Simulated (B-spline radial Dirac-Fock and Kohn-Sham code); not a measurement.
**X-ray form factors of neptunium in several charge states**

These are calculated numbers from a radial atomic solver; the model is Dirac-Fock densities.

Configurations: Np³³⁺ [Kr] 4d10 4f14; Np³⁵⁺ [Kr] 4d10 4f12; Np³⁶⁺ [Kr] 4d10 4f11. The first column is f₀ of Np³³⁺, the others are differences from it.

| s (Å⁻¹) | Np³³⁺ | Δ Np³⁵⁺ | Δ Np³⁶⁺ |
| --- | --- | --- | --- |
| 0 | 60.000 | -2.000 | -3.000 |
| 0.05 | 59.916 | -1.993 | -2.990 |
| 0.1 | 59.667 | -1.973 | -2.960 |
| 0.15 | 59.254 | -1.939 | -2.910 |
| 0.2 | 58.683 | -1.893 | -2.842 |
| 0.25 | 57.961 | -1.835 | -2.757 |
| 0.3 | 57.096 | -1.767 | -2.656 |
| 0.35 | 56.098 | -1.689 | -2.541 |
| 0.4 | 54.979 | -1.602 | -2.414 |
| 0.45 | 53.751 | -1.510 | -2.277 |
| 0.5 | 52.427 | -1.412 | -2.132 |
| 0.6 | 49.546 | -1.206 | -1.828 |
| 0.7 | 46.449 | -0.998 | -1.518 |
| 0.8 | 43.246 | -0.796 | -1.217 |
| 0.9 | 40.038 | -0.610 | -0.939 |
| 1 | 36.913 | -0.445 | -0.691 |
| 1.1 | 33.940 | -0.305 | -0.478 |
| 1.2 | 31.173 | -0.190 | -0.304 |
| 1.4 | 26.375 | -0.032 | -0.062 |
| 1.6 | 22.610 | +0.047 | +0.063 |
